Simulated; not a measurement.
Task: Isoelectronic series with 6 electrons, each ion in its NIST ground configuration. Calculated with a radial shooting solver on a logarithmic mesh with Libxc functionals: Dirac Kohn-Sham, PBEsol, spin-unpolarised, spherical densities, point nucleus; open shells are shared between the two j in proportion to 2j + 1. Total energies (hartree) and mean radii <r> (bohr):

ion     configuration  E (hartree)    2p3/2    2p1/2
At79+    [He] 2s2 2p2  -11784.0793  0.05869  0.05004
Am89+    [He] 2s2 2p2  -15288.8283  0.05182  0.04184
Fm94+    [He] 2s2 2p2  -17320.8138  0.04890  0.03819
Db99+    [He] 2s2 2p2  -19580.2293  0.04624  0.03475
Ds104+   [He] 2s2 2p2  -22113.3206  0.04382  0.03147

Estimate the row of Th84+ ([He] 2s2 2p2).

Result: E (hartree) -13451.3749; 2p3/2 0.05507; 2p1/2 0.04577.

Cost: 6 timed runs behind this needed 0.04 s of wall time each, on one thread (processor not recorded).
